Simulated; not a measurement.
PBE against PBE0 for Ga2H3N, multiplicity 1. Each level is taken at its own relaxed geometries (where no basis is named, def2-TZVP; correlated levels with the program's default frozen cores; DFT functionals carry a dispersion term only where D3 is named).

The structure compared is the lowest at PBE0 among those that both levels reach and that pass the checks made (modes over 15 cm⁻¹, clear bonding, no singlet with degenerate open orbitals and, where defined, T1 under 0.022 for singlets or 0.03 for open shells and <S²> within 0.1 of the pure value). Its geometry at PBE0:

```xyz
6

N      0.9039     0.1109    -0.0574
Ga     2.0464    -1.2862     0.4883
Ga    -0.9311     0.0886    -0.0224
H      1.3020     0.9753    -0.4111
H     -1.5884    -1.2282     0.5173
H     -1.7330     1.3395    -0.5147
```
Charge 0, spin multiplicity 1.

```csv
quantity,PBE,PBE0,MP2,PBE − PBE0
[NH][Ga][GaH2] (Cs) above [Ga][NH][GaH2] (Cs) (kcal/mol),41.3,46.8,-,-5.5
[NH2][GaH][Ga] (Cs) above [Ga][NH][GaH2] (Cs) (kcal/mol),14.0,14.8,-,-0.8
[GaH][N][GaH2] (Cs) above [Ga][NH][GaH2] (Cs) (kcal/mol),40.5,43.9,35.2,-3.5
mean Ga–H bond (Å),1.574,1.566,1.555,+0.008
mean N–Ga bond (Å),1.880,1.860,1.860,+0.020
mean N–H bond (Å),1.025,1.015,1.019,+0.009
highest mode (cm⁻¹),3424,3549,3513,-125
harmonic zero-point energy (kcal/mol),16.94,17.59,17.83,-0.65
```

A dash: that level gave no like point that passes the checks.

Energy differences are electronic, without zero-point terms. The ab initio and DFT runs are restricted. MP2 started from a stationary point reached with PBE/def2-TZVP. Only some starts were tried; other isomers or loose complexes may lie lower. Modes are matched by rank, not by symmetry. 

PBE0 is itself an approximate functional, so these are differences between two approximations. Differences are taken before rounding.
Bonds are judged by distance (1.2 times the sum of covalent radii, 1.32 for bridging hydrogen, 1.5 where pieces are held stiffly; atoms across a flat four-ring of two O, N, S or halogen bridges, and doubly bridged s-block atoms, are not joined).
